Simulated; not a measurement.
Basis sets compared for trans-[Co(NCS)2(acac)2]- (C₁₂H₁₄CoN₂O₄S₂⁻). The state is a singlet with charge -1. Geometry PBE-D4/def2-SVP. The program on 2 threads of AMD EPYC 7R13 on a shared host and a share (18 GiB) of an NVIDIA H100 80GB HBM3; times are rough, and most runs start from earlier orbitals.

Cartesian coordinates in Å:
```
Co 0.000 0.004 0.001
N 0.361 1.798 -0.424
C 0.593 2.921 -0.751
S 0.909 4.459 -1.184
N -0.361 -1.791 0.426
C -0.585 -2.920 0.734
S -0.894 -4.466 1.145
O -1.800 0.468 0.434
C -2.177 0.828 1.596
C -3.654 1.159 1.689
C -1.361 0.940 2.742
C 0.022 0.655 2.746
C 0.815 0.796 4.031
O 0.716 0.272 1.749
H -3.958 1.449 2.712
H -3.887 1.985 0.987
H -4.245 0.279 1.362
H -1.827 1.263 3.682
H 0.191 1.140 4.877
H 1.646 1.513 3.869
H 1.274 -0.181 4.284
O 1.800 -0.461 -0.432
C 2.176 -0.825 -1.593
C 3.655 -1.147 -1.688
C 1.359 -0.941 -2.738
C -0.023 -0.654 -2.743
C -0.819 -0.811 -4.024
O -0.715 -0.265 -1.747
H 3.954 -1.461 -2.705
H 4.242 -0.255 -1.389
H 3.899 -1.952 -0.966
H 1.825 -1.269 -3.677
H -0.190 -1.128 -4.876
H -1.313 0.153 -4.265
H -1.625 -1.556 -3.863
```

The 6-31G sets use Cartesian d functions. B3LYP takes the VWN-RPA correlation. Single mean-field runs in def2-TZVP are fitted with def2-universal-jkfit. The restricted singlet is unstable towards broken spin symmetry in Hartree–Fock (as tested in another run); at PBE-D4/def2-SVP, PBE-D4/def2-TZVP, B3LYP-D4/6-31G, B3LYP-D4/def2-TZVP and others this wasn't settled.

| level | functions | energy (Eh) | HOMO (eV) | LUMO (eV) | wall time |
| --- | --- | --- | --- | --- | --- |
| PBE-D4/def2-SVP | 389 | -3052.8897 | -1.19 | 0.04 | 3.7 s |
| B3LYP-D4/6-31G | 245 | -3055.1264 | -2.43 | 1.11 | 3.8 s |
| PBE0-D4/def2-SVP | 389 | -3052.9380 | -2.57 | 1.22 | 4.3 s |

(1) Estimate the rows for PBE-D4/def2-TZVP, B3LYP-D4/def2-TZVP, PBE0-D4/def2-TZVP (with forces).

Answers

(1) 
```
                          level  functions  energy (Eh)  HOMO (eV)  LUMO (eV)  wall time
               PBE-D4/def2-TZVP        761   -3054.3342      -1.52      -0.14      4.4 s
             B3LYP-D4/def2-TZVP        761   -3056.0115      -2.58       0.86      6.5 s
PBE0-D4/def2-TZVP (with forces)        761   -3054.3680      -2.84       1.14      9.5 s
```
